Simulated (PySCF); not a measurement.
# 31P chemical shifts

PySCF 2.14.0 with density-fitted response routines calculation with coordinates at the GFN2-xTB level and shielding tensors at PBE0/pcSseg-1 (GIAO); in vacuum, relativity neglected, averaged over atoms made equivalent by symmetry, fast rotation or ring inversion, single conformer.

Shieldings were converted by a linear fit to measured shifts: 31P (scatter 18.1 ppm rms vs H3PO4, solution or neat liquid). A few per cent of atoms miss by over 2 rms, more outside the fitted compound classes.

Question: Give the 31P shifts of `CC[P@H](=O)c1ccccc1`.

Answer: 
```tsv
compound	environment	δ (ppm)
CC[P@H](=O)c1ccccc1	phosphorus bonded to 2 C, O, H	-1.7
```

Question: Order these by 31P shift, lowest first.
A. CC#CP1CCC(=O)CC1
B. C[P@@](=O)(O)c1cccnc1
C. C#CC[P@@](=O)(C#CC)CC
D. CC(=O)P1C=CC(C)C=C1

Answer: A (-76.5 ppm, phosphorus bonded to 3 C, in a 6-membered ring), D (-19.3 ppm, phosphorus bonded to 3 C, in a 6-membered ring), C (1.0 ppm, phosphorus bonded to 3 C, O), B (29.4 ppm, phosphorus bonded to 2 C, 2 O).

Timing: 5 timed runs behind this (PBE0/pcSseg-1 NMR shielding; inputs of 18 to 21 atoms) took 36 s to 2.8 min of wall time each (median 58 s), on one thread of various Arm Neoverse and Intel Xeon processors (where recorded). Some hosts were shared with other jobs.
